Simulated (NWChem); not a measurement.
|  | SMILES | formula | geometry optimised at |
|---|---|---|---|
| A | [SiH](N)(O)F | SiNH4OF | PBE0/def2-SVP |
| B | [SiH2](N)O | SiNH5O | PBE0/def2-SVP |
| C | [F][Ca][F] | CaF2 | PBE0-D3(BJ)/def2-TZVP |
| D | [Be]([I])[NH2] | BeNH2I | PBE0/def2-SVP |

Problem. Rank by vertical ionisation energy (ΔSCF), lowest first, as NWChem gives it at PBE/def2-SVP; def2 core potentials past Kr. Flexible species stand in one conformer each, which need not be the lowest.

Solution. D (9.05 eV), B (9.57 eV), A (10.10 eV), C (10.68 eV)
